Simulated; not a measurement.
Program: an electronic-structure code.

Input:

```yaml
crystal:
  periodic: [false, false, false]
  atoms:
    - { symbol: W, position_ang: [0.0, 0.0, 0.0] }
    - { symbol: Cl, position_ang: [0.0, 0.0, 2.64] }
    - { symbol: F, position_ang: [1.85, 0.0, 0.0] }
    - { symbol: F, position_ang: [0.0, 1.85, 0.0] }
    - { symbol: F, position_ang: [-1.85, 0.0, 0.0] }
    - { symbol: F, position_ang: [0.0, -1.85, 0.0] }
    - { symbol: H, position_ang: [0.0, 0.0, -1.72] }
    - { symbol: O, position_ang: [0.0, 0.0, 4.53] }
    - { symbol: H, position_ang: [-0.5144, -0.8011, 4.8671] }
magnetization:
  spin_polarized: true
  initial_magnetization: 1
basis:
  gaussian: { orbitals: def2-SVP }
hamiltonian:
  xc: hf
neb:
  order_check: false
  images: 5
  f_tol: 0.05
  max_iterations: 8
  final_atoms:
    - { symbol: W, position_ang: [0.0, 0.0, 0.0] }
    - { symbol: Cl, position_ang: [0.0, 0.0, 2.64] }
    - { symbol: F, position_ang: [1.85, 0.0, 0.0] }
    - { symbol: F, position_ang: [0.0, 1.85, 0.0] }
    - { symbol: F, position_ang: [-1.85, 0.0, 0.0] }
    - { symbol: F, position_ang: [0.0, -1.85, 0.0] }
    - { symbol: H, position_ang: [0.0, 0.0, -1.72] }
    - { symbol: O, position_ang: [0.0, 0.0, 4.53] }
    - { symbol: H, position_ang: [-0.5144, -0.8011, 4.8671] }
  initial_path: idpp
```

Run as:

```bash
$ dft run input.yaml --threads 4 --pin off --max-ram 5120MiB --backend cpu --events-out ev --progress --plain --runs-dir out
```

Question: What happens when this is run?

Answer: The program refused the input.

```
Error: invalid value for `neb.final_atoms`: is identical to crystal.atoms — the two endpoints must differ for a path to exist
```

Timing: the run behind this (9 atoms in its input) lasted 0.02 s of wall time on 4 threads of Arm Neoverse V1. The host was shared, so the time is rough. The program was a development build.
